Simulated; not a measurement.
Es3+, 96 electrons, occupied as [Rn] 5f8 7s2 (not the ground configuration).

Calculated with a radial shooting solver on a logarithmic mesh with Libxc functionals: Dirac Kohn-Sham, BLYP, spin-unpolarised, spherical densities, finite nucleus; open shells fill j = l - 1/2 first; Fermi nuclear charge, rms radius 5.85 fm (estimated from 0.836 A^(1/3) + 0.57 fm).

Energy parts (Ry):
part                        energy
total                  -67937.1012
kinetic                 86833.2065
electron-nucleus      -178429.4969
Hartree                 24758.2324
exchange-correlation    -1099.0432

Orbitals (lengths in bohr, moments of r in powers of bohr; <r^-3> diverges for s and p1/2; r(90%) holds 90 % of the orbital's charge):
| orbital | occ. | eigenvalue (Ry) | <r^-3> | <r> | <r^4> | r(90%) |
|---|---|---|---|---|---|---|
| 1s1/2 | 2 | -10190.04 | - | 0.01220 | 1.315e-07 | 0.0228 |
| 2s1/2 | 2 | -1961.007 | - | 0.05032 | 0.00001713 | 0.0801 |
| 2p1/2 | 2 | -1898.826 | - | 0.04024 | 9.521e-06 | 0.0688 |
| 2p3/2 | 4 | -1490.911 | 46290 | 0.05148 | 0.00002060 | 0.0838 |
| 3s1/2 | 2 | -508.8581 | - | 0.1315 | 0.0006080 | 0.195 |
| 3p1/2 | 2 | -479.7815 | - | 0.1229 | 0.0005067 | 0.187 |
| 3p3/2 | 4 | -384.0037 | 11860 | 0.1430 | 0.0008866 | 0.214 |
| 3d3/2 | 4 | -338.0405 | 2127 | 0.1227 | 0.0005501 | 0.191 |
| 3d5/2 | 6 | -319.4938 | 1562 | 0.1285 | 0.0006421 | 0.198 |
| 4s1/2 | 2 | -137.4311 | - | 0.2839 | 0.01190 | 0.407 |
| 4p1/2 | 2 | -123.8963 | - | 0.2808 | 0.01185 | 0.407 |
| 4p3/2 | 4 | -98.00993 | 3261 | 0.3193 | 0.01948 | 0.461 |
| 4d3/2 | 4 | -76.56539 | 557.7 | 0.3132 | 0.01956 | 0.463 |
| 4d5/2 | 6 | -71.94364 | 397.4 | 0.3243 | 0.02231 | 0.479 |
| 4f5/2 | 6 | -43.69044 | 102.6 | 0.3075 | 0.02103 | 0.473 |
| 4f7/2 | 8 | -42.41471 | 94.99 | 0.3128 | 0.02238 | 0.480 |
| 5s1/2 | 2 | -34.01040 | - | 0.5780 | 0.1948 | 0.815 |
| 5p1/2 | 2 | -28.43570 | - | 0.5954 | 0.2250 | 0.846 |
| 5p3/2 | 4 | -21.75788 | 837.5 | 0.6754 | 0.3722 | 0.959 |
| 5d3/2 | 4 | -13.55612 | 123.2 | 0.7376 | 0.5678 | 1.07 |
| 5d5/2 | 6 | -12.55548 | 86.30 | 0.7644 | 0.6557 | 1.11 |
| 5f5/2 | 6 | -3.51730 | 13.02 | 1.019 | 2.788 | 1.58 |
| 5f7/2 | 2 | -3.36241 | 11.80 | 1.043 | 3.084 | 1.62 |
| 6s1/2 | 2 | -7.20215 | - | 1.238 | 4.123 | 1.75 |
| 6p1/2 | 2 | -5.44879 | - | 1.354 | 6.092 | 1.93 |
| 6p3/2 | 4 | -4.23959 | 145.5 | 1.571 | 11.07 | 2.25 |
| 7s1/2 | 2 | -2.06550 | - | 2.795 | 104.5 | 3.93 |

The highest occupied level is 7s1/2 at -28.103 eV. The density falls to 0.001 e/bohr^3 at r = 4.21 bohr.

Timing: the calculation behind this needed 0.26 s of wall time on one thread (processor not recorded).
